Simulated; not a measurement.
Ideal-gas functions of `[F][InH][I]` at 400 K and 1 bar, from a frequency run at PBE0-D4/def2-TZVP.

Molar mass 261.73 g/mol, point group Cs (symmetry number 1), electronic degeneracy 1, moments of inertia 51.356, 506.925, 558.281 u Å². Harmonic wavenumbers (cm⁻¹, unscaled): 106, 213, 375, 440, 596, 1893.

Use S(trans) = R[1.5 ln M + 2.5 ln T − 1.1517]; rotational temperatures θ = 24.2544 K / I; S(rot) = R[ln(√π/σ · √(T³/θAθBθC)) + 1.5]; for each mode x = 1.438777 ν̃/T, S = R[x/(eˣ − 1) − ln(1 − e⁻ˣ)] and H = RT x/(eˣ − 1); 1 cm⁻¹ = 0.0119627 kJ/mol; R = 8.31446 J/(mol·K).

Q: By hand: the entropy, in J/(mol·K).

A: Translation 184.4. Rotation: θ = 0.4723, 0.0478, 0.0434 K, giving 120.8. Vibration, mode by mode: 16.38, 10.73, 6.43, 5.31, 3.40, 0.07, in all 42.3. Electronic 0.0. Sum 347.5 J/(mol·K).

Q: By hand: H − E and G − E in kJ/mol, counted from the electronic energy.

A: Zero-point energy ½ × 3623 × 0.0119627 = 21.7; thermal vibration 8.8; translation, rotation and pV give 4 RT = 13.3. H − E = 43.8 kJ/mol, and G − E = 43.8 − 400 × 347.5/1000 = -95.2 kJ/mol.

Vibration gives 12 % of the entropy, 16.4 J/(mol·K) of it from the mode under 150 cm⁻¹: soft modes count most, and the harmonic formula is weakest for them.

Wall times of runs on this molecule (4 atoms): PBE0-D4/def2-TZVP relaxation, 16 s; PBE0-D4/def2-TZVP vibrational analysis, 37 s. They ran on 2 threads (processor not recorded). The program was a development build.
